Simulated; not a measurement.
Calculated with an electronic-structure code (gas phase, PBE0-D4/def2-TZVP geometries, no zero-point term in ΔE). CCSD(T)/CBS adds triple-zeta CCSD(T) − MP2 to the extrapolated MP2 energy (def2 sets, frozen cores). This one scheme is used for every species. DFT in def2-TZVPP. B3LYP here is the variant with VWN-RPA as its local correlation; programs differ in this. Elements past krypton have def2 core potentials. For Sn outer-core shells are correlated without core-valence functions, which leaves a few kJ/mol of doubt a bond. Each species was taken in one conformer, which may not be the lowest.

`[CH3][SnH2][SiH2]S` + NH₃ → `N[SiH2]S` + `[CH3][SnH3]`  (cleavage of the Si–Sn bond)

```csv
level,ΔE (kJ/mol),difference from CCSD(T)/CBS
PBE-D4,-11.1,9.4
PBE0-D4,-16.1,4.4
ωB97M-V,-30.0,-9.5
B2PLYP,-30.1,-9.6
r2SCAN,-25.3,-4.8
B3LYP,-30.4,-9.9
HF/def2-TZVPP,-46.9,-26.4
SCS-MP2/def2-TZVPP,-30.8,-10.3
CCSD/def2-TZVPP,-29.2,-8.7
CCSD(T)/def2-TZVPP,-26.0,-5.5
HF/def2-QZVPP,-47.9,-27.4
MP2/def2-QZVPP,-23.1,-2.6
SCS-MP2/def2-QZVPP,-28.5,-8.0
HF/CBS(def2),-48.1,-27.6
MP2/CBS(def2),-20.4,0.1
CCSD/CBS(def2),-23.6,-3.1
CCSD(T)/CBS,-20.5,0
```

Largest T1 diagnostic among the species: 0.012.

The D4 term adds +6.1 kJ/mol with B3LYP and +3.9 kJ/mol with PBE0; it sums over pairs of atoms, weighted by their polarisabilities, and B3LYP, whose exchange is more repulsive, gets the larger term. From PBE to PBE0 (25 % exact exchange), in def2-TZVPP and without D4, ΔE moves by −5.0 kJ/mol. In def2-TZVPP, CCSD(T) changes the Hartree–Fock value by +20.8 kJ/mol (the triples alone add +3.1 kJ/mol) and MP2 changes it by +20.9 kJ/mol.

CCSD(T)/CBS has its own doubt, a few kJ/mol and more with outer-core shells, so smaller differences from it don't rank the levels.

Wall-clock times of runs on species here (4 to 12 atoms): PBE-D4/def2-TZVPP single point (4 runs), 0.9 to 2.7 s each on 2 to 4 threads; wB97M-V/def2-TZVPP single point (4 runs), 1.9 to 13 s each on 2 to 4 threads; MP2/def2-QZVPP single point (3 runs), 4.7 to 23 s each on 2 to 4 threads; PBE0-D4/def2-TZVP vibrational analysis (3 runs), 7.5 to 75 s each on 2 threads. They ran on various AMD EPYC and Arm Neoverse processors (where recorded). Some hosts were shared, so the times are rough. The program was a development build.
